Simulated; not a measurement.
Reactions of AlBFH3OS, SMILES `[OH][AlH][S]BF`.

Gas-phase electronic energies from the program, PBE0-D4/def2-TZVP geometries. CBS: MP2 limit from def2 TZ/QZ plus the TZ coupled-cluster correction, frozen cores. This one scheme is used for every species. DFT in def2-TZVPP. For Se outer-core shells are correlated without core-valence functions, which leaves a few kJ/mol of doubt a bond. Scalar relativity is left out up to krypton. Each species was taken in one conformer, which may not be the lowest. Close contacts that the SMILES don't draw, and that count in the energies: F···Al 2.04 Å in `[OH][AlH][S]BF`.

```json
{"reaction": "`[OH][AlH][S]BF` + `BN` → `NBBF` + `[OH][AlH][SH]`", "CCSD(T)/CBS(def2) (kJ/mol)": "125"}
{"reaction": "`[OH][AlH][S]BF` + CH₃NH₂ → `C[NH][AlH][OH]` + `FBS`", "CCSD(T)/CBS(def2) (kJ/mol)": "?"}
{"reaction": "`[OH][AlH][S]BF` + H₂O → `[OH][AlH][OH]` + `FBS`", "CCSD(T)/CBS(def2) (kJ/mol)": "-8"}
{"reaction": "`[OH][AlH][S]BF` + `N=C=O` → `O=C=NBF` + `[OH][AlH][SH]`", "CCSD(T)/CBS(def2) (kJ/mol)": "-21"}
{"reaction": "`[OH][AlH][S]BF` + `OCF` → `[OH][AlH][O]CF` + `FBS`", "CCSD(T)/CBS(def2) (kJ/mol)": "-14"}
{"reaction": "`[OH][AlH][S]BF` + H₂Se → `FB[SeH]` + `[OH][AlH][SH]`", "CCSD(T)/CBS(def2) (kJ/mol)": "20"}
{"reaction": "`[OH][AlH][S]BF` + H–F → `FBF` + `[OH][AlH][SH]`", "CCSD(T)/CBS(def2) (kJ/mol)": "?"}
{"reaction": "`[OH][AlH][S]BF` + `CNC` → `CN(C)BF` + `[OH][AlH][SH]`", "CCSD(T)/CBS(def2) (kJ/mol)": "-56"}
```

(1) Fill in the missing values. (An estimate is asked.)

Largest T1 diagnostic: 0.018, for `N=C=O`.

Results:

(1) The program gave: `[OH][AlH][S]BF` + CH₃NH₂ → `C[NH][AlH][OH]` + `FBS`: +38.8 kJ/mol; `[OH][AlH][S]BF` + H–F → `FBF` + `[OH][AlH][SH]`: -64.9 kJ/mol.

Wall times of runs on species here (2 to 12 atoms): PBE0-D4/def2-TZVPP single point (19 runs), 0.15 to 4.5 s each; PBE0-D4/def2-TZVP vibrational analysis (19 runs), 0.8 s to 2.9 min each. They ran on 2 to 4 threads of various AMD EPYC, Arm Neoverse and Intel Xeon processors (where recorded). Some hosts were shared, so the times are rough. The program was a development build.
